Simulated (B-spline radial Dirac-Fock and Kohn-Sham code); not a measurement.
Method: relaxed Dirac-Fock hole states (ΔSCF) with Breit and QED corrections and a finite nucleus. Computed with a B-spline atomic structure program. No correlation.

Question: An atom or ion in its tabulated ground configuration has these computed binding energies (the last is its least bound level). Which is it?

```
level  binding energy (eV)
   L2              16817.0
   L3              15431.4
   M1               7130.5
```

Answer: W⁶³⁺: Z = 74 with 11 electrons, [Ne] 3s1.

Question: Identify the element and charge state from the binding energies below (tabulated ground configuration; the least bound level is included).

```csv
level,binding energy (eV)
2p1/2,30008.5
3s,8227.7
4s,2305.0
4p1/2,2088.2
6p3/2,62.66
5f5/2,53.58
7s,30.54
```

Answer: Rf³⁺: Z = 104 with 101 electrons, [Rn] 5f14 7s1.

Question: An atom or ion in its tabulated ground configuration has these computed binding energies (the last is its least bound level). Which is it?

| level | binding energy (eV) |
| --- | --- |
| 1s | 56892.3 |
| 2s | 10672.5 |
| 2p1/2 | 10191.9 |
| 3p1/2 | 3149.5 |
| 3d3/2 | 2617.8 |
| 3d5/2 | 2578.1 |
| 4p | 1365.2 |

Answer: Ho³²⁺: Z = 67 with 35 electrons, [Ar] 3d10 4s2 4p5. The hydrogen-like estimate √(E/Ry) = 64.7 for the K level lies 2.3 below Z (screening lowers it, relativity raises it); the outermost level, at 1365.2 eV, fixes the charge.
